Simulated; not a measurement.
A set of 12 reactions (redistribution), with CCSD(T)/CBS values in kJ/mol:

| reaction | ΔE |
| --- | --- |
| `CC(C)[O][Sn][OH]` + `CC1=CC(C)=[O+][B-](O)(F)O1` → `CC1=CC(C)=[O+][Sn-]([OH])[O]1` + `CC(C)OB(O)F` | -84.7 |
| `BB[SiH3]` + `CSBO` → `OBS[SiH3]` + `BBC` | -110.8 |
| `CO[SiH2][CH](F)[InH2]` + `O[Si](O)(F)F` → `CO[SiH2][Si](O)(O)F` + `F[CH](F)[InH2]` | 269.1 |
| `F[SiH2]O[SiH2]Cl` + `O[SiH2]N[SiH](O)O` → `O[SiH](O)N[SiH2]Cl` + `O[SiH2]O[SiH2]F` | -1.4 |
| `O[SiH2]S[SiH3]` + `[CH3][In]([F])[F]` → `[F][In]([F])[SiH3]` + `CS[SiH2]O` | 65.5 |
| `C=C[Si@@H](N)O[Si@H](N)Cl` + `CO[SiH](N)O` → `N[Si@H](Cl)O[Si@@H](N)O` + `C=C[SiH](N)OC` | 0.5 |
| `C=C(F)[SiH](O)F` + `F[SiH3]` → `O[SiH](F)F` + `C=C(F)[SiH3]` | -31.7 |
| `[CH3][AlH][SiH2]S` + `C=C(Cl)O[SiH3]` → `[SiH3]O[SiH2]S` + `C=[C](Cl)[AlH][CH3]` | -195.2 |
| `C=C(F)[SiH2][SeH]` + `[NH2][Al]([OH])[OH]` → `C=C(F)[SiH2]N` + `[OH][Al]([OH])[SeH]` | -16.4 |
| `[CH3][AlH][SiH2]S` + `C[SiH2][GeH2][OH]` → `[OH][GeH2][SiH2]S` + `[CH3][AlH][SiH2]C` | 2.4 |
| `C=N[Si](N)(O)F` + `[CH3][Al]([NH2])[NH2]` → `C=N[Si](N)(N)F` + `[CH3][Al]([NH2])[OH]` | -8.4 |
| `C[CH2][GeH]([OH])[OH]` + `[NH2][GaH][CH2]F` → `[OH][GeH]([OH])[CH2]F` + `C[CH2][GaH][NH2]` | 5.7 |

Gas-phase electronic energies from the program, PBE0-D4/def2-TZVP geometries. CCSD(T)/CBS adds triple-zeta CCSD(T) − MP2 to the extrapolated MP2 energy (def2 sets, frozen cores). This one scheme is used for every species. DFT in def2-TZVPP. B3LYP here is the variant with VWN-RPA as its local correlation; programs differ in this. def2 core potentials past Kr. For Ga, Ge, In, Se, Sn outer-core shells are correlated without core-valence functions, which leaves a few kJ/mol of doubt a bond. Scalar relativity is left out up to krypton. One conformer a species, not always the lowest. Close contacts that the SMILES don't draw, and that count in the energies: In···O 2.47 Å in `CO[SiH2][CH](F)[InH2]`.

Give the mean, mean absolute and largest difference (level minus CCSD(T)/CBS, kJ/mol) for: r2SCAN-D4, PBE0-D4, ωB97M-V, B2PLYP, r2SCAN, PBE0, B3LYP, HF/def2-TZVPP, MP2/def2-TZVPP, CCSD/def2-TZVPP, HF/def2-QZVPP, SCS-MP2/def2-QZVPP, HF/CBS(def2), CCSD/CBS(def2). (Estimate.)

Computed: 
```tsv
level	mean	mean absolute	largest
r2SCAN-D4	0.1	4.6	-19.7
PBE0-D4	-0.3	7.1	-34.2
ωB97M-V	-1.1	2.4	-14.5
B2PLYP	-1.6	2.7	-19.7
r2SCAN	0.0	4.8	-20.5
PBE0	-0.5	8.0	-37.5
B3LYP	-2.5	6.2	-36.8
HF/def2-TZVPP	-4.9	7.0	-20.3
MP2/def2-TZVPP	0.2	3.0	8.6
CCSD/def2-TZVPP	-0.4	1.6	-9.8
HF/def2-QZVPP	-4.9	7.2	-21.8
SCS-MP2/def2-QZVPP	-0.8	2.5	-10.9
HF/CBS(def2)	-4.9	7.2	-22.0
CCSD/CBS(def2)	-0.6	0.9	-3.5
```

The largest T1 diagnostic in the set is 0.017, for `CC1=CC(C)=[O+][Sn-]([OH])[O]1` (customary mark 0.02).

CCSD(T)/CBS is a level of theory with its own doubt, and the functionals carry their triple-zeta basis error, so these figures describe this set and don't rank the functionals.

Wall-clock times of runs on species here (5 to 18 atoms): PBE0-D4/def2-TZVPP single point (47 runs), 0.55 to 25 s each on 2 to 4 threads, plus one NVIDIA H100 GPU for 12 of the runs; wB97M-V/def2-TZVPP single point (47 runs), 2.7 to 29 s each on 2 to 4 threads, plus one NVIDIA H100 GPU for 12 of the runs; MP2/def2-QZVPP single point (45 runs), 3.3 to 60 s each on 2 to 4 threads, plus one NVIDIA H100 GPU for 12 of the runs; PBE0-D4/def2-TZVP vibrational analysis (26 runs), 7.5 s to 5.6 min each on 2 to 4 threads, plus one NVIDIA H100 GPU for 2 of the runs. They ran on various AMD EPYC, Arm Neoverse and Intel Xeon processors (where recorded). Some hosts and some GPUs were shared with other jobs. The program was a development build.
